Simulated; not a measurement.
A set of 12 reactions (isomerisation), with CCSD(T)/CBS values in kJ/mol:

```
                                         reaction      ΔE
            `C[N]1[CH2][GeH2]1` → `C=C[NH][GeH3]`  -101.3
                 `[SiH3]SC1=CN1` → `C[SiH](S)C#N`  -418.0
        `C[B](C)[AlH2]` → `[BH2][Al]([CH3])[CH3]`     5.4
                              `CBCOC` → `BC(O)CC`    -3.6
        `C[N]1[CH2][GeH2]1` → `[CH3][GeH2][CH]=N`   -98.7
                  `NC(S)C[SiH3]` → `CC(S)N[SiH3]`   -58.3
                            `NC#CCO` → `NC1CC1=O`    -8.5
      `N[C]1(F)[AlH][S]1` → `N=[CH][Al]([F])[SH]`  -327.0
`[CH2]1[SiH2][NH][SnH2]1` → `C1[NH][SnH2][SiH2]1`   138.5
                         `CCC(C)=O` → `CC1(C)CO1`   101.1
                              `B1C=NC1` → `BC#CN`   -15.6
                            `C=CNCF` → `C=C(F)NC`    12.0
```

Calculated with an electronic-structure code (gas phase, PBE0-D4/def2-TZVP geometries, no zero-point term in ΔE). CCSD(T)/CBS is the MP2 limit (def2-TZVPP, def2-QZVPP) plus CCSD(T) − MP2 in def2-TZVPP, frozen cores. DFT in def2-TZVPP. Elements past krypton have def2 core potentials. For Ge, Sn outer-core shells are correlated without core-valence functions, which leaves a few kJ/mol of doubt a bond. Scalar relativity is left out up to krypton. One conformer a species, not always the lowest. Close contacts that the SMILES don't draw, and that count in the energies: O···B 1.67 Å in `BC(O)CC`; N···B 1.89 Å in `B1C=NC1`.

(1) Give the mean, mean absolute and largest difference (level minus CCSD(T)/CBS, kJ/mol) for: PBE-D4, r2SCAN-D4, PBE0-D4, ωB97X-V, ωB97M-V, B2PLYP, PBE, r2SCAN, PBE0, HF/def2-TZVPP, MP2/def2-TZVPP, SCS-MP2/def2-TZVPP, SCS-MP2/def2-QZVPP, MP2/CBS(def2). (Estimate.)

The largest T1 diagnostic in the set is 0.015, for `BC#CN` (customary mark 0.02).

CCSD(T)/CBS is a level of theory with its own doubt, and the functionals carry their triple-zeta basis error, so these figures describe this set and don't rank the functionals.

Answers

(1) The program gave:
```tsv
level	mean	mean absolute	largest
PBE-D4	3.8	14.9	43.0
r2SCAN-D4	-0.2	9.1	24.5
PBE0-D4	2.3	11.5	32.5
ωB97X-V	-0.6	7.2	-20.8
ωB97M-V	-1.4	5.0	11.2
B2PLYP	-3.4	6.7	-21.2
PBE	3.3	14.5	41.5
r2SCAN	-0.2	9.1	24.4
PBE0	2.0	11.3	31.5
HF/def2-TZVPP	-12.0	24.9	-49.9
MP2/def2-TZVPP	-1.2	3.8	-9.4
SCS-MP2/def2-TZVPP	-3.2	4.0	-14.2
SCS-MP2/def2-QZVPP	-2.0	3.5	-10.9
MP2/CBS(def2)	1.3	4.8	12.7
```

Wall times of runs on species here (8 to 14 atoms): PBE-D4/def2-TZVPP single point (23 runs), 1.6 to 4.9 s each; r2SCAN-D4/def2-TZVPP single point (23 runs), 2.9 to 9.5 s each; B97M-V/def2-TZVPP single point (12 runs), 4.9 to 14 s each; wB97M-V/def2-TZVPP single point (23 runs), 6.5 to 23 s each; PBE0-D4/def2-TZVP relaxation (23 runs), 14 s to 2.5 min each; PBE0-D4/def2-TZVP vibrational analysis (12 runs), 57 s to 3.7 min each. They ran on 2 to 4 threads of various AMD EPYC, Arm Neoverse and Intel Xeon processors (where recorded). Some hosts were shared, so the times are rough. The program was a development build.
